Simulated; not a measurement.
Reactions of CH$_{7}$AlSeSi, SMILES `[CH3][AlH][SiH2][SeH]`.

Calculated with an electronic-structure code (gas phase, PBE0-D4/def2-TZVP geometries, no zero-point term in ΔE). CCSD(T)/CBS is the MP2 limit (def2-TZVPP, def2-QZVPP) plus CCSD(T) − MP2 in def2-TZVPP, frozen cores. This one scheme is used for every species, atoms too. DFT in def2-TZVPP. No spin–orbit coupling; open shells (•) take unrestricted orbitals. Spin–orbit coupling would lower the free atoms: a little for Al, C, Si; clearly for Se. For Ga, Se outer-core shells are correlated without core-valence functions, so the limit isn't a true one: a few kJ/mol of doubt a bond, and 10 to 20 or more in all where bonds break to atoms. Scalar relativity is left out up to krypton. One conformer a species, not always the lowest. Close contacts that the SMILES don't draw, and that count in the energies: H···Al 1.98 Å in `[CH3][AlH][SiH2]S[SiH3]`.

| reaction | ωB97M-V (kJ/mol) | LDA (SPW92) (kJ/mol) | B97M-V (kJ/mol) | r2SCAN-D4 (kJ/mol) |
| --- | --- | --- | --- | --- |
| `[CH3][AlH][SiH2][SeH]` + H₂Se → `[SeH][SiH2][SeH]` + `[CH3][AlH2]` | -60 | -46 | -61 | -54 |
| `[CH3][AlH][SiH2][SeH]` + `[SiH3]S` → `[CH3][AlH][SiH2]S[SiH3]` + H₂Se | -21 | -35 | -24 | -23 |
| `[CH3][AlH][SiH2][SeH]` + `[NH2][AlH2]` → `[CH3][AlH][NH][AlH2]` + `[SiH3][SeH]` | -98 | -80 | -93 | -91 |
| `[CH3][AlH][SiH2][SeH]` + PH₃ → `P[SiH2][SeH]` + `[CH3][AlH2]` | -17 | -9 | -25 | -13 |
| `[CH3][AlH][SiH2][SeH]` + `[NH2][GaH2]` → `[NH2][GaH][SeH]` + `[CH3][AlH][SiH3]` | -42 | -41 | -37 | -44 |
| `[CH3][AlH][SiH2][SeH]` + `NC[SiH3]` → `[CH3][AlH][NH]C[SiH3]` + `[SiH3][SeH]` | -97 | -85 | -93 | -92 |
| `[CH3][AlH][SiH2][SeH]` → Al• + C• + 7 H• + Se• + Si• | 3325 | 3714 | 3359 | 3343 |
| `[CH3][AlH][SiH2][SeH]` + `[SiH3]CS` → `SC[SiH2][SeH]` + `[CH3][AlH][SiH3]` | 2 | 0 | 0 | 2 |
| `[CH3][AlH][SiH2][SeH]` + HCl → `Cl[SiH2][SeH]` + `[CH3][AlH2]` | -89 | -67 | -93 | -80 |
| `[CH3][AlH][SiH2][SeH]` + H₂O → `O[SiH2][SeH]` + `[CH3][AlH2]` | -93 | -74 | -97 | -84 |

(1) Give the CCSD(T)/CBS values in the same order. (Estimate.)

Largest T1 diagnostic: 0.018, for Al•.

Results:

(1) Computed: -57, -18, -93, -13, -44, -92, 3343, 2, -81, -82 kJ/mol.

Wall-clock times of runs on species here (2 to 15 atoms): PBE0-D4/def2-TZVPP single point (22 runs), 0.2 to 5 s each; B97M-V/def2-TZVPP single point (22 runs), 0.55 to 16 s each; wB97M-V/def2-TZVPP single point (22 runs), 0.55 to 19 s each; PBE0-D4/def2-TZVP relaxation (22 runs), 0.65 s to 3.3 min each; MP2/def2-QZVPP single point (15 runs), 5.5 to 35 s each; PBE0-D4/def2-TZVP vibrational analysis (22 runs), 0.8 s to 3.8 min each. They ran on 2 to 4 threads of various AMD EPYC, Arm Neoverse and Intel Xeon processors (where recorded). Some hosts were shared with other jobs. The program was a development build.
